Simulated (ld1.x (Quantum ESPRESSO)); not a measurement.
**Configuration tests for Md (TM)**

mendelevium, norm-conserving Troullier–Martins (Kleinman–Bylander form), made with ld1.x (Quantum ESPRESSO) 7.5 (PBE, fully relativistic). Core [Xe] 4f14 5d10, reference 5f13 6s2 6p6 6d0.5 7s1.5 7p0. Waves: 6s (bound): rc 1.85 bohr; 6p (bound): rc 1.70 bohr; 6d (bound): rc 3.00 bohr; 5f (bound): rc 1.20 bohr. Local part: all-electron potential smoothed inside 1.70 bohr (lloc = -1). Core correction: Bessel-smoothed model core inside 0.65 bohr.

Open shells are filled in proportion to 2j + 1 (rel_dist='average').

Occupied shells without a wave of their own: 7s. They enter only through the test configuration that unscreens the potential, and ld1.x also counts them in the model core charge.

Energies are relative to the spin-unpolarised reference configuration 5f13 6s2 6p6 6d0.5 7s1.5 7p0; without spin polarisation the order of configurations can differ from experiment. Not all tests gave a result: 2 of 7 tests not solved or not reliable. Left out of the table: 5f13 6s2 6p6 6d0 7s0 7p1 (solver errors, printed error -8.5 eV); 5f13 6s2 6p6 6d0 7s0 7p2 (solver errors, printed error -4769 eV).

ld1.x takes every shell without a wave as core, so the model core holds the 7s electrons as well and exchange and correlation see them twice. This cancels in the reference configuration, but the file is broken for other ones, and its errors say nothing about a proper core correction.

| valence configuration | charge | ΔE all-electron (eV) | error AE − PS (meV) |
| --- | --- | --- | --- |
| 5f13 6s2 6p6 6d0 7s2 7p0 | 0 | -1.841 | +216 |
| 5f13 6s2 6p6 6d0 7s1 7p0 | +1 | 4.994 | -390 |
| 5f13 6s2 6p6 6d0 7s0 7p0 | +2 | 17.797 | -1574 |
| 5f13 6s2 6p6 6d0 7s1.5 7p0 | +0.5 | 0.877 | -21 |
| 5f13 6s2 6p5 6d0 7s2 7p0 | +1 | 30.476 | +362 |

These tests converged, but a pseudo level misses the all-electron one widely, so the file describes the atom poorly there or has found another state: 5f13 6s2 6p6 6d0 7s1 7p0: empty 7p by 3.4 eV; 5f13 6s2 6p6 6d0 7s0 7p0: empty 7p by 6.8 eV; 5f13 6s2 6p5 6d0 7s2 7p0: empty 7p by 3.9 eV.

A Bessel basis up to 400 Ry misses an occupied level by 0.07 Ry, so cutoffs and ghosts were not judged. The potential misses its own reference levels by up to 0.4 eV.

Cost: the calculation behind this took 5.1 s on one thread (processor not recorded).
